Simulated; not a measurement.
Results of a calculation; reference values are marked as such.
Zn2+, configuration [Ne] 3s1 3p6 3d10 4s1 (not the ground configuration). Level of theory: scalar-relativistic Kohn-Sham, LDA (Slater exchange, Perdew-Wang correlation), spin-polarised, spherical densities, finite nucleus; open shells are filled with parallel spins first; Fermi nuclear charge, rms radius 3.9283 fm (a radial shooting solver on a logarithmic mesh with Libxc functionals).

Normalised radial functions P(r) = r R(r), r in bohr:

```
   r/bohr * 2p down, o 3d up (the largest magnitude, 2.19, reaches the edge; | marks zero, & curves that meet)
 0.002848 &
 0.003709 &
 0.004829 &
 0.006289 o*
 0.008189 o*
  0.01066 o *
  0.01388 o  *
  0.01808 o    *
  0.02354 o       *
  0.03065 o           *
  0.03991 o                 *
  0.05197 |o                       *
  0.06768 |o                                *
  0.08812 | o                                         *
   0.1147 |   o                                               *
   0.1494 |      o                                               *
   0.1946 |          o                                        *
   0.2533 |               o                         *
   0.3299 |                     o     *
   0.4296 |              *          o
   0.5593 |     *                    o
   0.7283 |*                        o
   0.9484 *                    o
    1.235 *               o
    1.608 *         o
    2.094 *    o
    2.726 * o
     3.55 *o
    4.623 &
    6.019 &
```

2p down: eigenvalue -1034.9 eV, 0 radial nodes, <r> = 0.198 bohr, 90 % of the charge inside 0.324 bohr. 3d up: eigenvalue -39.973 eV, 0 radial nodes, <r> = 0.824 bohr, 90 % of the charge inside 1.41 bohr.

The run behind this needed 0.19 s on one thread (processor not recorded).
